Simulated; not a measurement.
Results of a calculation; reference values are marked as such.
Species: At42+. Configuration: [Kr] 4d7. Level of theory: scalar-relativistic Kohn-Sham, PBEsol, spin-polarised, spherical densities, finite nucleus; open shells are filled with parallel spins first (spin-orbit coupling, left out, can overturn this in heavy ions); Fermi nuclear charge, rms radius 5.5391 fm (a radial shooting solver on a logarithmic mesh with Libxc functionals).

Unscreened Slater integrals over Kohn-Sham orbitals (hartree). They are taken over the spin-up orbitals.

F0(4d,4d): 2.5487
F2(4d,4d): 1.2988
F4(4d,4d): 0.88510
F0(4d,4p): 2.5434
F2(4d,4p): 1.3025
G1(4d,4p): 1.6183
G3(4d,4p): 1.0377
F0(4d,4s): 2.5960
G2(4d,4s): 1.2952
F0(4p,4p): 2.5454
F2(4p,4p): 1.3251
F0(4p,4s): 2.5965
G1(4p,4s): 1.7481
F0(4s,4s): 2.6533

Derived for the open shells (J is the average intra-shell exchange parameter used in DFT+U). 4d: Racah B = F2/49 - 5 F4/441 = 0.01647 hartree, C = 35 F4/441 = 0.07025 hartree, C/B = 4.26, F4/F2 = 0.681, J = (F2 + F4)/14 = 0.1560 hartree.

Time and hardware: the run behind this took 0.21 s of wall time on one thread (processor not recorded).
